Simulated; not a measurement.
Pd(dmpe)H2 (C6H18P2Pd) was relaxed with PBE0-D4 (def2-SVP) in these states: neutral singlet, neutral triplet. The geometries follow in no particular order.

In the def2 sets Pd takes a core potential; there is no spin–orbit coupling.

A:

```csv
atom,x (Å),y (Å),z (Å)
Pd1,0.1642,1.9080,-0.4368
P2,1.2193,-0.0645,-1.0440
C3,0.7519,-0.7286,-2.6881
C4,3.0337,-0.2992,-1.0213
C5,0.6246,-1.3909,0.1221
C6,-0.8476,-1.1848,0.4665
P7,-1.1739,0.5921,0.9233
C8,-0.7588,0.6363,2.7088
C9,-3.0018,0.6705,0.9377
H10,1.1579,-1.7383,-2.8580
H11,1.1289,-0.0453,-3.4629
H12,-0.3439,-0.7531,-2.7749
H13,3.3212,-1.3400,-1.2384
H14,3.4230,-0.0082,-0.0351
H15,3.4833,0.3689,-1.7699
H16,1.2463,-1.3020,1.0298
H17,0.8094,-2.3958,-0.2941
H18,-1.1784,-1.8667,1.2681
H19,-1.4798,-1.3958,-0.4134
H20,-1.3169,-0.1200,3.2830
H21,0.3209,0.4733,2.8377
H22,-0.9898,1.6384,3.0983
H23,-3.4467,-0.1123,1.5720
H24,-3.3075,1.6597,1.3076
H25,-3.3755,0.5668,-0.0911
H26,-0.5052,3.3150,-0.1331
H27,1.0409,2.9165,-1.2938
```

B:

```tsv
atom	x (Å)	y (Å)	z (Å)
Pd1	-1.0691	1.7062	-0.1375
P2	0.2853	0.4379	-1.5454
C3	-0.4950	-0.6042	-2.8299
C4	1.6768	1.2157	-2.4460
C5	1.1358	-0.8023	-0.4553
C6	0.1875	-1.3095	0.6262
P7	-0.6296	0.1104	1.5012
C8	0.5533	0.5113	2.8373
C9	-2.0017	-0.6978	2.4046
H10	0.2367	-1.2403	-3.3531
H11	-1.0012	0.0546	-3.5503
H12	-1.2688	-1.2287	-2.3613
H13	2.3201	0.4692	-2.9392
H14	2.2716	1.8112	-1.7390
H15	1.2687	1.8993	-3.2046
H16	1.9932	-0.2777	-0.0006
H17	1.5451	-1.6317	-1.0571
H18	0.7076	-1.9626	1.3476
H19	-0.6255	-1.9050	0.1772
H20	0.7647	-0.3565	3.4823
H21	1.4858	0.8824	2.3889
H22	0.1328	1.3308	3.4380
H23	-1.6508	-1.5373	3.0263
H24	-2.4900	0.0491	3.0473
H25	-2.7447	-1.0570	1.6786
H26	-0.3282	2.7635	0.9233
H27	-2.2602	1.3685	-1.2595
```

Task: Judge from the bond lengths which geometry belongs to which state (an estimate).

Result: A is the neutral singlet (Pd1–H26 1.587 Å, Pd1–H27 1.588 Å, Pd1–P7 2.318 Å); B is the neutral triplet (Pd1–H26 1.671 Å, Pd1–H27 1.671 Å, Pd1–P7 2.329 Å).

Run times: of two timed runs behind this (PBE0-D4/def2-SVP relaxation; inputs of 27 atoms), the shorter took 1.9 min of wall time and the longer 6.1 min, on 6 threads of Intel Xeon at 2.5 GHz. Launch command: `dft run in.yaml --threads 6 --pin off --events-out ev --progress --plain --max-ram 7833MiB`. The hosts were shared, so the times are rough. The program was a development build.
